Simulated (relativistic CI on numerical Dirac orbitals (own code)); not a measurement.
## Calculated levels, Db⁸¹⁺

Method of calculation: Dirac-Coulomb-Breit CI, orbitals from a KLI potential per configuration, model QED (radiative potential, 1s self-energy scaled to tabulated hydrogen-like ionisation energies), unscaled Slater integrals (own radial code, finite nucleus).

Configuration list (outside the closed core [Ne]): 3s²3p⁶3d⁶, 3s²3p⁵3d⁷, 3s²3p⁴3d⁸, 3s3p⁶3d⁷, 3p⁶3d⁸, 3s3p⁵3d⁸, 3s²3p⁶3d⁵4s, 3s²3p⁶3d⁵4p, 3s²3p⁴3d⁷4s, 3s²3p⁶3d⁵4d, 3s²3p⁵3d⁶4s, 3s²3p⁶3d⁵4f, 3s²3p⁴3d⁷4p, 3s²3p⁶3d⁴4s², 3s²3p⁴3d⁷4d, 3s²3p⁵3d⁶4p, 3s3p⁵3d⁷4s, 3s²3p⁶3d⁴4s4p, 3s²3p⁶3d⁵5s, 3s²3p⁵3d⁵4s², 3s3p⁶3d⁶4s, 3s²3p⁶3d⁵5p, 3p⁶3d⁷4s, 3s²3p⁶3d⁵5f, 3s3p⁶3d⁶4p, 3p⁶3d⁷4p, 3s3p⁶3d⁵4s², 3s²3p⁶3d⁵6s, 3p⁶3d⁶4s². Levels of other configurations are missing.

The lowest level is 3s²3p⁶3d⁶ ³F4, with 43 % of that term; Hund's rules for 3s²3p⁶3d⁶ give ⁵D with J = 4, of which the calculation keeps J, while another term leads.

```csv
No.,Configuration,Term,J,E (10³ cm⁻¹),%,Next component (%),jj configuration (%)
1,3s²3p⁶3d⁶,³F,4,0.0,43,22 ⁵D,3d5/2^2 (100)
2,3s²3p⁶3d⁶,³P,2,115.8,35,23 ³D,3d5/2^2 (100)
3,3s²3p⁶3d⁶,³P,0,388.8,60,32 ¹S,3d5/2^2 (99)
4,3s²3p⁶3d⁶,⁵D,4,2860.3,47,23 ³H,3d3/2^3 3d5/2^3 (100)
5,3s²3p⁶3d⁶,⁵D,3,2868.0,51,32 ³F,3d3/2^3 3d5/2^3 (100)
6,3s²3p⁶3d⁶,³H,6,2934.0,62,38 ¹I,3d3/2^3 3d5/2^3 (100)
7,3s²3p⁶3d⁶,⁵D,1,2938.7,38,32 ³P,3d3/2^3 3d5/2^3 (100)
8,3s²3p⁶3d⁶,³G,5,2946.4,63,37 ³H,3d3/2^3 3d5/2^3 (100)
9,3s²3p⁶3d⁶,³F,2,3059.0,46,29 ³P,3d3/2^3 3d5/2^3 (100)
10,3s²3p⁶3d⁶,³D,3,3075.4,35,23 ¹F,3d3/2^3 3d5/2^3 (100)
11,3s²3p⁶3d⁶,³P,0,3182.4,50,44 ¹S,3d3/2^3 3d5/2^3 (99)
12,3s²3p⁶3d⁶,¹G,4,3259.3,51,25 ³F,3d3/2^3 3d5/2^3 (100)
13,3s²3p⁶3d⁶,³F,3,3287.3,60,35 ¹F,3d3/2^3 3d5/2^3 (100)
14,3s²3p⁶3d⁶,³P,1,3292.6,77,19 ³D,3d3/2^3 3d5/2^3 (100)
15,3s²3p⁶3d⁶,¹D,2,3297.6,33,26 ³P,3d3/2^3 3d5/2^3 (99)
16,3s²3p⁶3d⁶,⁵D,2,5792.9,66,19 ³P,3d3/2^2 3d5/2^4 (100)
17,3s²3p⁶3d⁶,⁵D,0,5824.7,68,29 ¹S,3d3/2^2 3d5/2^4 (100)
18,3s²3p⁶3d⁶,³H,4,5841.2,42,32 ³F,3d3/2^2 3d5/2^4 (100)
19,3s²3p⁶3d⁶,⁵D,3,5885.7,40,18 ³G,3d3/2^2 3d5/2^4 (99)
20,3s²3p⁶3d⁶,³H,5,5887.4,63,37 ³G,3d3/2^2 3d5/2^4 (100)
21,3s²3p⁶3d⁶,¹I,6,5909.7,62,38 ³H,3d3/2^2 3d5/2^4 (100)
22,3s²3p⁶3d⁶,³F,3,5996.4,42,34 ³G,3d3/2^2 3d5/2^4 (100)
23,3s²3p⁶3d⁶,³D,1,6013.8,51,37 ³P,3d3/2^2 3d5/2^4 (100)
24,3s²3p⁶3d⁶,¹G,4,6019.6,47,42 ³G,3d3/2^2 3d5/2^4 (100)
25,3s²3p⁶3d⁶,³F,2,6054.6,35,30 ³P,3d3/2^2 3d5/2^4 (100)
26,3s²3p⁶3d⁶,³F,2,6217.7,62,23 ³P,3d3/2^2 3d5/2^4 (100)
27,3s²3p⁶3d⁶,³F,4,6278.4,63,33 ¹G,3d3/2^2 3d5/2^4 (100)
28,3s²3p⁶3d⁶,¹D,2,6493.4,69,15 ³P,3d3/2^2 3d5/2^4 (100)
29,3s²3p⁶3d⁶,¹S,0,6741.7,75,24 ³P,3d3/2^2 3d5/2^4 (99)
30,3s²3p⁵3d⁷,⁵G°,6,7053.3,54,39 ³H°,3p3/2^3 3d5/2^3 (99)
31,3s²3p⁵3d⁷,³G°,5,7184.5,46,34 ⁵F°,3p3/2^3 3d5/2^3 (100)
32,3s²3p⁵3d⁷,³P°,0,7210.6,60,33 ¹S°,3p3/2^3 3d5/2^3 (100)
33,3s²3p⁵3d⁷,³D°,3,7222.3,49,18 ³F°,3p3/2^3 3d5/2^3 (100)
34,3s²3p⁵3d⁷,³P°,2,7407.9,34,27 ¹D°,3p3/2^3 3d5/2^3 (99)
35,3s²3p⁵3d⁷,³F°,4,7414.6,56,21 ⁵D°,3p3/2^3 3d5/2^3 (99)
36,3s²3p⁵3d⁷,³P°,2,7564.2,34,23 ¹D°,3p3/2^3 3d5/2^3 (100)
37,3s²3p⁵3d⁷,³F°,4,7630.0,43,20 ⁵D°,3p3/2^3 3d5/2^3 (100)
38,3s²3p⁵3d⁷,³D°,3,7657.7,50,16 ¹F°,3p3/2^3 3d5/2^3 (100)
39,3s²3p⁵3d⁷,³D°,3,7798.0,40,19 ¹F°,3p3/2^3 3d5/2^3 (99)
40,3s²3p⁵3d⁷,¹P°,1,7818.9,30,25 ³D°,3p3/2^3 3d5/2^3 (100)
41,3s²3p⁵3d⁷,³P°,1,7987.5,33,28 ¹P°,3p3/2^3 3d5/2^3 (99)
42,3s²3p⁶3d⁶,³P,1,8797.8,55,45 ⁵D,3d3/2 3d5/2^5 (100)
43,3s²3p⁶3d⁶,¹G,4,8924.6,32,25 ³F,3d3/2 3d5/2^5 (100)
44,3s²3p⁶3d⁶,¹D,2,9012.2,25,24 ³P,3d3/2 3d5/2^5 (100)
45,3s²3p⁶3d⁶,³F,3,9043.9,35,22 ¹F,3d3/2 3d5/2^5 (100)
46,3s²3p⁵3d⁷,⁵G°,5,10001.1,57,16 ⁵F°,3p3/2^3 3d3/2^3 3d5/2^4 (100)
47,3s²3p⁵3d⁷,⁵G°,6,10042.2,36,35 ³H°,3p3/2^3 3d3/2^3 3d5/2^4 (99)
48,3s²3p⁵3d⁷,⁵F°,4,10118.9,30,22 ³G°,3p3/2^3 3d3/2^3 3d5/2^4 (100)
49,3s²3p⁵3d⁷,⁵D°,3,10180.3,21,18 ³F°,3p3/2^3 3d3/2^3 3d5/2^4 (100)
50,3s²3p⁵3d⁷,³D°,2,10182.4,37,21 ⁵D°,3p3/2^3 3d3/2^3 3d5/2^4 (100)
51,3s²3p⁵3d⁷,³I°,7,10210.3,100,,3p3/2^3 3d3/2^3 3d5/2^4 (100)
52,3s²3p⁵3d⁷,⁵D°,4,10221.2,46,24 ³G°,3p3/2^3 3d3/2^3 3d5/2^4 (100)
53,3s²3p⁵3d⁷,³P°,1,10230.4,56,20 ⁵D°,3p3/2^3 3d3/2^3 3d5/2^4 (100)
54,3s²3p⁵3d⁷,⁵S°,2,10298.9,26,21 ³F°,3p3/2^3 3d3/2^3 3d5/2^4 (100)
55,3s²3p⁵3d⁷,³F°,4,10314.7,32,16 ³G°,3p3/2^3 3d3/2^3 3d5/2^4 (100)
56,3s²3p⁵3d⁷,³H°,5,10326.6,40,37 ³G°,3p3/2^3 3d3/2^3 3d5/2^4 (100)
57,3s²3p⁵3d⁷,³D°,3,10363.1,26,22 ⁵D°,3p3/2^3 3d3/2^3 3d5/2^4 (100)
58,3s²3p⁵3d⁷,³D°,3,10375.7,39,33 ³F°,3p3/2^3 3d3/2^3 3d5/2^4 (100)
59,3s²3p⁵3d⁷,³G°,5,10382.4,54,28 ¹H°,3p3/2^3 3d3/2^3 3d5/2^4 (100)
60,3s²3p⁵3d⁷,¹G°,4,10396.2,42,28 ³G°,3p3/2^3 3d3/2^3 3d5/2^4 (99)
61,3s²3p⁵3d⁷,³H°,6,10399.0,61,33 ¹I°,3p3/2^3 3d3/2^3 3d5/2^4 (100)
62,3s²3p⁵3d⁷,³F°,2,10483.8,42,19 ³D°,3p3/2^3 3d3/2^3 3d5/2^4 (100)
63,3s²3p⁵3d⁷,³D°,1,10507.7,52,21 ¹P°,3p3/2^3 3d3/2^3 3d5/2^4 (99)
64,3s²3p⁵3d⁷,³D°,2,10613.4,45,17 ³F°,3p3/2^3 3d3/2^3 3d5/2^4 (100)
65,3s²3p⁵3d⁷,³P°,0,10645.3,61,38 ⁵D°,3p3/2^3 3d3/2^3 3d5/2^4 (99)
66,3s²3p⁵3d⁷,³G°,3,10651.3,28,19 ³D°,3p3/2^3 3d3/2^3 3d5/2^4 (99)
67,3s²3p⁵3d⁷,³P°,2,10675.0,21,21 ³D°,3p3/2^3 3d3/2^3 3d5/2^4 (99)
68,3s²3p⁵3d⁷,³F°,3,10682.1,42,24 ³G°,3p3/2^3 3d3/2^3 3d5/2^4 (99)
69,3s²3p⁵3d⁷,³G°,5,10712.6,42,34 ¹H°,3p3/2^3 3d3/2^3 3d5/2^4 (99)
70,3s²3p⁵3d⁷,³F°,4,10723.5,48,23 ³G°,3p3/2^3 3d3/2^3 3d5/2^4 (100)
```

Energies count from the lowest computed level; ° marks odd parity. Filled j subshells are mostly left out of the jj labels.

The mean weight of the leading LS term, summed over parents, in these 70 levels is 47 %, and that of the leading jj configuration (from the same eigenvectors) 100 %, so jj coupling describes them better and the LS labels are nominal.

At this charge energies of transitions that change n are usually good to better than 1 %, and those within a shell (Δn = 0) to a few per cent.

LS names give the leading component of a level, which can be under half, so a name can repeat, a term be missing and a line seem to break the LS rules.

The run behind this took 11 s of wall time on one thread (processor not recorded).
